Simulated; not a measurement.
Compare A (`C[SiH]1N=C1F`) with its isomer B (`FC1=C([SiH3])N1`).

Gas-phase electronic energies from the program, PBE0-D4/def2-TZVP geometries. CBS: MP2 limit from def2 TZ/QZ plus the TZ coupled-cluster correction, frozen cores. Functionals use def2-TZVPP. B3LYP here is the variant with VWN-RPA as its local correlation; programs differ in this.

Which isomer does CCSD(T)/CBS put lower? Give the gap. (An estimate is asked.)

The program gave: A, by 62.7 kcal/mol.

Give E(B) − E(A) in kcal/mol with B3LYP, PBE0-D4, LDA (SPW92), BLYP-D4, CCSD(T)/def2-SVP, PBE-D4, HF/def2-TZVPP. (Estimate.)

The program gave: B3LYP 61.0, PBE0-D4 62.5, LDA (SPW92) 60.9, BLYP-D4 58.8, CCSD(T)/def2-SVP 58.4, PBE-D4 60.0, HF/def2-TZVPP 64.7. None reverses the order clearly.

Does the order hold for the free energy at 298.15 K (harmonic terms from PBE0-D4)? (Estimate.)

Computed: Yes: G(B) − G(A) = +59.4 kcal/mol.

Largest T1 diagnostic: 0.014.

From PBE to PBE0 (25 % exact exchange), in def2-TZVPP and without D4, E(B) − E(A) moves by +2.5 kcal/mol. In def2-TZVPP, CCSD(T) changes the Hartree–Fock value by −2.5 kcal/mol (the triples alone add −0.8 kcal/mol) and MP2 changes it by −1.3 kcal/mol.

Wall-clock times of runs on species here (9 atoms): BLYP-D4/def2-TZVPP single point (2 runs), 2.8 to 3 s each; PBE0-D4/def2-TZVP vibrational analysis (2 runs), 3 to 3.3 min each. They ran on 2 threads of Arm Neoverse V1. The hosts were shared with other jobs. The program was a development build.
